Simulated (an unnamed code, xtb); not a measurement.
# Ranking isomers of C3H7F3Si

5 gas-phase structures of C3H7F3Si, from a drawn sample of its isomers (lower ones may exist). Each was relaxed with GFN2-xTB; where two conformers were screened, the lower at r2SCAN-D4/def2-SVP is listed:

A. `FC(F)(F)CC[SiH3]`, a singlet
B. `CC[SiH2]C(F)(F)F`, a singlet
C. `C[SiH2]CC(F)(F)F`, a singlet
D. `C[SiH](C)C(F)(F)F`, a singlet
E. `C[C@H]([SiH3])C(F)(F)F`, a singlet

Estimate their order in r2SCAN-D4/def2-SVP energy at these geometries, lowest first.

Calculated order at r2SCAN-D4/def2-SVP: C (0.0), D (11.1), A (39.1), E (43.9), B (66.4) kJ/mol.

Energies above the lowest of each column, in kJ/mol; the last columns are at PBE-D3(BJ)/def2-SVP geometries (a dash: not run or not comparable):

```csv
structure,GFN2-xTB,HF/STO-3G,r2SCAN-D4/def2-SVP,PBE-D3(BJ)/def2-SVP,CCSD(T)/def2-SVP + ΔMP2/def2-TZVPP
C,19.7,16.6,0.0,0.0,0.0
D,65.5,0.0,11.1,8.0,4.1
A,15.3,57.0,39.1,37.6,41.4
E,0.0,64.1,43.9,41.4,45.6
B,57.0,51.7,66.4,58.1,–
```

CCSD(T)/def2-SVP + ΔMP2/def2-TZVPP puts C lowest of those it was run on, with D within 1 kcal/mol; GFN2-xTB picks E. Flexible structures stand in one conformer each, not always the lowest. Frequencies (GFN2-xTB) were run for A, C, D, E alone. The ΔMP2 step shifts differences by up to 26.9 kJ/mol, which makes them less sure. ΔMP2 is the change of the MP2 energy from the smaller to the larger basis.

Over these structures GFN2-xTB departs from r2SCAN-D4/def2-SVP by 30.1 kJ/mol on average once a common shift is removed. The r2SCAN-D4/def2-SVP energy: about 1.8 s on a shared host (unnamed code).

Hardware used for the timed runs behind this: 4 threads of Arm Neoverse V1. The machines were shared with other jobs. The unnamed code was a development build.
